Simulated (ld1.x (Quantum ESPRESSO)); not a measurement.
## Pseudopotential generation for uranium (U): PAW, LDA (PZ), fully relativistic.

The input file (ld1.x (Quantum ESPRESSO) 7.5):

```
&input
   title='U', zed=92., rel=2, dft='PZ', iswitch=3,
   config='[Rn] 5f3 6d1 7s2 7p0', rel_dist='average',
   nld=7, rlderiv=5.10, eminld=-2.0, emaxld=5.0, deld=0.02
 /
 &inputp
   pseudotype=3, lpaw=.true., tm=.true., lloc=-2, rcloc=2.70,
   nlcc=.true., new_core_ps=.true., rcore=1.20,
   which_augfun='BESSEL', rmatch_augfun=0.65,
   file_pseudopw='U.UPF', file_wfcaegen='ae.wfc', file_wfcncgen='nc.wfc', file_beta='beta', file_chi='chi', file_wfcusgen='us.wfc'
 /
8
7S  1  0   2.00   0.00  2.30  2.65  0.0
7S  1  0   0.00   0.25  2.30  2.65  0.0
7P  2  1   0.00   0.00  3.70  4.70  0.0
7P  2  1   0.00   1.25  3.70  4.70  0.0
6D  3  2   1.00   0.00  2.30  3.05  0.0
6D  3  2   0.00   1.05  2.30  3.05  0.0
5F  4  3   3.00   0.00  0.90  1.25  0.0
5F  4  3   0.00   0.40  0.90  1.25  0.0
 &test
   configts(1)='5f3 6d1 7s2 7p0'
 /
```

Command:

```bash
ld1.x < U.in > U.out
```

Output (shortened: banner, matrices, multipoles, cross overlaps and the repeated all-electron block are left out):

```
[... start of the log left out ...]

     Wfc 6D LC norm =  0.99993609 SC norm =  0.00006389 missing  0.00000001
     Speed at rcutus      0.501 a.u.,  v/c =  0.003655,  (v/c)^2 =  0.00001336

     Wfc 6D LC norm =  0.99994445 SC norm =  0.00005496 missing  0.00000059
     Speed at rcutus      0.510 a.u.,  v/c =  0.003719,  (v/c)^2 =  0.00001383

     Wfc 5F LC norm =  0.99970555 SC norm =  0.00029445 missing  0.00000000
     Speed at rcutus      2.480 a.u.,  v/c =  0.018100,  (v/c)^2 =  0.00032762

     Wfc 5F LC norm =  0.99972135 SC norm =  0.00027862 missing  0.00000003
     Speed at rcutus      2.464 a.u.,  v/c =  0.017983,  (v/c)^2 =  0.00032340
      Wfc-us  7S rcutus= 2.660  Estimated cut-off energy=    16.52 Ry
      Wfc-us  7S rcutus= 2.660  Estimated cut-off energy=    17.06 Ry
      Wfc-us  7P rcutus= 4.727  Estimated cut-off energy=     3.40 Ry
      Wfc-us  7P rcutus= 4.727  Estimated cut-off energy=     3.28 Ry
      Wfc-us  7P rcutus= 4.727  Estimated cut-off energy=     7.12 Ry
      Wfc-us  7P rcutus= 4.727  Estimated cut-off energy=     6.47 Ry
      Wfc-us  6D rcutus= 3.014  Estimated cut-off energy=    12.54 Ry
      Wfc-us  6D rcutus= 3.014  Estimated cut-off energy=    12.45 Ry
      Wfc-us  6D rcutus= 3.014  Estimated cut-off energy=    20.13 Ry
      Wfc-us  6D rcutus= 3.014  Estimated cut-off energy=    19.01 Ry
      Wfc-us  5F rcutus= 1.256  Estimated cut-off energy=    97.82 Ry
      Wfc-us  5F rcutus= 1.256  Estimated cut-off energy=    97.64 Ry
      Wfc-us  5F rcutus= 1.256  Estimated cut-off energy=    99.62 Ry
      Wfc-us  5F rcutus= 1.256  Estimated cut-off energy=    99.21 Ry

     Required augmentation: BESSEL   radius:    0.650000
     Suggested rho cutoff for augmentation: 359.39 Ry

 %%%%%%%%%%%%%%%%%%%%%%%%%%%%%%%%%%%%%%%%%%%%%%%%%%%%%%%%%%%%%%%%%%%%%%%%%%%%%%
     Error in routine new_paw_hamiltonian (1):
     negative rho
 %%%%%%%%%%%%%%%%%%%%%%%%%%%%%%%%%%%%%%%%%%%%%%%%%%%%%%%%%%%%%%%%%%%%%%%%%%%%%%

     stopping ...
```

The run stopped because the spherical valence density built from the smooth waves and the augmentation charge turned negative at some radius.

The run took about 0.81 s on one core of a shared server CPU.
